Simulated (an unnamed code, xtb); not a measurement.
One start, two levels: FH3O2Si2 (intended: SMILES F[SiH]1O[SiH2]O1), flat 2D drawing with 0.05 A of noise.

```xyz
8

F      1.0237     1.5042    -1.9156
Si    -0.1392     0.9535    -0.8452
O      1.1885    -0.2813    -0.3198
Si     0.0686    -0.9370     0.8865
O     -1.1581     0.1905     0.3730
H     -1.1472     1.8056    -1.2292
H      1.0962    -1.7955     1.2232
H     -0.9325    -1.4399     1.8271
```
Charge 0, spin multiplicity 1.

With GFN2-xTB as run in xtb the first stationary point (minimum) lies 315.7 kJ/mol below the start; the intended bonds are there; point group Cs.

**Question.** What does PBE0/def2-TZVP, restricted in the unnamed code give from the same start?

**Answer.** The same connectivity: the first stationary point (minimum) lies 503.1 kJ/mol below the start; the intended bonds are there; point group Cs.
Bond lengths (Å): F1–Si2 1.579, Si2–O3 1.658, Si2–O5 1.658, Si2–H6 1.467, O3–Si4 1.678, Si4–O5 1.678, Si4–H7 1.478, Si4–H8 1.478; angles (°): F1–Si2–O3 113.3, F1–Si2–O5 113.3, F1–Si2–H6 107.0, O3–Si2–O5 90.9, O3–Si2–H6 116.0, O5–Si2–H6 116.0, Si2–O3–Si4 89.8, O3–Si4–O5 89.5, O3–Si4–H7 113.8, O3–Si4–H8 113.2, O5–Si4–H7 113.8, O5–Si4–H8 113.2, H7–Si4–H8 111.7, Si2–O5–Si4 89.8.  Bonds are judged by distance (1.2 times the sum of covalent radii, 1.32 for bridging hydrogen, 1.5 where pieces are held stiffly; atoms across a flat four-ring of two O, N, S or halogen bridges, and doubly bridged s-block atoms, are not joined).
